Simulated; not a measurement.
The numbers below are computed, except where a source is named.
Lr III, 101 electrons, occupied as [Rn] 5f14 7s1 (the NIST ground configuration). Code: a radial shooting solver on a logarithmic mesh with Libxc functionals. Model: Dirac Kohn-Sham, LDA (Slater exchange, Perdew-Wang correlation), spin-unpolarised, spherical densities, point nucleus; speed of light set to 171.295 atomic units (1.25 times the physical value, a model run).

Unscreened Slater integrals over Kohn-Sham orbitals (eV). Large and small components are both included.

F0(7s1/2,7s1/2): 7.6689
F0(7s1/2,5f7/2): 9.7630
G3(7s1/2,5f7/2): 0.46366
F0(7s1/2,5f5/2): 9.7779
G3(7s1/2,5f5/2): 0.44930
F0(7s1/2,6p3/2): 9.2902
G1(7s1/2,6p3/2): 0.99725
F0(5f7/2,5f7/2): 25.565
F2(5f7/2,5f7/2): 12.687
F4(5f7/2,5f7/2): 8.3045
F6(5f7/2,5f7/2): 6.1088
F0(5f7/2,5f5/2): 25.815
F2(5f7/2,5f5/2): 12.818
F4(5f7/2,5f5/2): 8.3948
G2(5f7/2,5f5/2): 12.803
G4(5f7/2,5f5/2): 8.3863
G6(5f7/2,5f5/2): 6.1710
F0(5f7/2,6p3/2): 18.132
F2(5f7/2,6p3/2): 7.2445
G2(5f7/2,6p3/2): 4.0129
G4(5f7/2,6p3/2): 3.0478
F0(5f5/2,5f5/2): 26.071
F2(5f5/2,5f5/2): 12.959
F4(5f5/2,5f5/2): 8.4925
F0(5f5/2,6p3/2): 18.211
F2(5f5/2,6p3/2): 7.1709
G2(5f5/2,6p3/2): 3.8539
G4(5f5/2,6p3/2): 2.9459
F0(6p3/2,6p3/2): 15.472
F2(6p3/2,6p3/2): 8.4554

Timing: the calculation behind this took 0.2 s of wall time on one thread (processor not recorded).
